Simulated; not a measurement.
Results of a calculation; reference values are marked as such.
All-electron atom: the xenon ion Xe21+ in [Ar] 3d8 4s2 4p3 4d2 (not the ground configuration). Level of theory: Dirac Kohn-Sham, RPBE, spin-unpolarised, spherical densities, point nucleus; open shells are shared between the two j in proportion to 2j + 1 (a radial shooting solver on a logarithmic mesh with Libxc functionals).

Normalised radial functions P(r) = r R(r) (large component), r in bohr:

| r | 4p1/2 |
|---|---|
| 0.00156 | 0.0075 |
| 0.002031 | 0.0107 |
| 0.002645 | 0.0153 |
| 0.003444 | 0.0223 |
| 0.004449 | 0.0323 |
| 0.005793 | 0.0476 |
| 0.007543 | 0.0704 |
| 0.009822 | 0.1039 |
| 0.01269 | 0.1501 |
| 0.01652 | 0.2157 |
| 0.02151 | 0.3016 |
| 0.02779 | 0.4013 |
| 0.03618 | 0.5080 |
| 0.04712 | 0.5880 |
| 0.06135 | 0.5902 |
| 0.07925 | 0.4576 |
| 0.1032 | 0.1403 |
| 0.1344 | -0.3223 |
| 0.175 | -0.7554 |
| 0.226 | -0.8739 |
| 0.2943 | -0.4603 |
| 0.3832 | 0.4071 |
| 0.499 | 1.2348 |
| 0.6446 | 1.4734 |
| 0.8394 | 1.0564 |
| 1.093 | 0.4555 |
| 1.412 | 0.1156 |
| 1.838 | 0.0136 |
| 2.394 | 0.0006 |
| 3.117 | 0.0000 |

4p1/2: eigenvalue -671.08 eV, 2 radial nodes at r = 0.112, 0.342 bohr, <r> = 0.640 bohr, 90 % of the charge inside 0.915 bohr.

Timing: the run behind this needed 0.12 s of wall time on one thread of Arm Neoverse V2. The host was shared with other jobs, which can slow a run.
